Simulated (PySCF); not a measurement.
Predicted microwave data (PBE0/pcSseg-1 in PySCF (dipole) on a GFN2-xTB geometry, gas phase) for one isomer of C7H17P:

```
Rotational constants : A = 1833, B = 1023, C = 711.6 MHz
Dipole components    : |μa| = 0.13 D, |μb| = 0.05 D, |μc| = 1.18 D
Inertial defect      : -59.52 u·Å²
κ                    : -0.44
```

Question: Which candidate fits, each taken in the one conformer that was computed?
A. `[CH3:1][CH2:2][CH2:3][P:4]([CH3:5])[CH:6]([CH3:7])[CH3:8]` with C1–C2–C3–P4 175°, C2–C3–P4–C5 77°, C3–P4–C6–C7 77°
B. `[CH3:1][CH2:2][CH2:3][P:4]([CH2:5][CH3:6])[CH2:7][CH3:8]` with C1–C2–C3–P4 -176°, C2–C3–P4–C5 -178°, C3–P4–C5–C6 -79°, C3–P4–C7–C8 -178°
C. `[CH3:1][CH:2]([CH3:3])[P:4]([CH3:5])[CH:6]([CH3:7])[CH3:8]` with C1–C2–P4–C5 167°, C2–P4–C6–C7 179°
D. `[CH2:1]=[P:2]([CH3:3])([CH3:4])[C@H:5]([CH3:6])[CH2:7][CH3:8]` with C1–P2–C5–C6 64°, P2–C5–C7–C8 -171°
E. `[CH2:1]=[P@@:2]([CH3:3])([CH2:4][CH3:5])[CH:6]([CH3:7])[CH3:8]` with C1–P2–C4–C5 -173°, C1–P2–C6–C7 58°

Answer: B. It is CCCP(CC)CC, an asymmetric top, point group C1. The candidates at the same level (rigid rotor, commonest isotopes):

| SMILES | A (MHz) | B (MHz) | C (MHz) | μa (D) | μb (D) | μc (D) | Δ (u·Å²) | point group | rotor |
| --- | --- | --- | --- | --- | --- | --- | --- | --- | --- |
| CCCP(CC)CC | 1833 | 1023 | 711.6 | 0.13 | 0.05 | 1.18 | -59.52 | C1 | asymmetric top |
| CC(C)P(C)C(C)C | 2365 | 1145 | 975.8 | 0.18 | 0.40 | 1.21 | -137.03 | C1 | asymmetric top |
| CCCP(C)C(C)C | 2834 | 872.1 | 725.8 | 0.13 | 0.03 | 1.21 | -61.53 | C1 | asymmetric top |
| C=[P@@](C)(CC)C(C)C | 1788 | 1417 | 1166 | 0.36 | 2.41 | 2.17 | -205.91 | C1 | asymmetric top |
| C=P(C)(C)[C@H](C)CC | 2345 | 1098 | 970.1 | 1.99 | 0.49 | 2.45 | -154.95 | C1 | asymmetric top |

`CCCP(C)C(C)C` has A 55 % too high; `C=P(C)(C)[C@H](C)CC` has C 36 % too high; `CC(C)P(C)C(C)C` has C 37 % too high; `C=[P@@](C)(CC)C(C)C` has C 64 % too high. No structure here is proved a minimum.

Run times: 5 timed runs behind this (PBE0/pcSseg-1 NMR shielding; inputs of 25 atoms) needed 49 s to 2.4 min of wall time each (median 2 min), on one thread of Intel Xeon 6975P-C (where recorded). Some hosts were shared with other jobs.
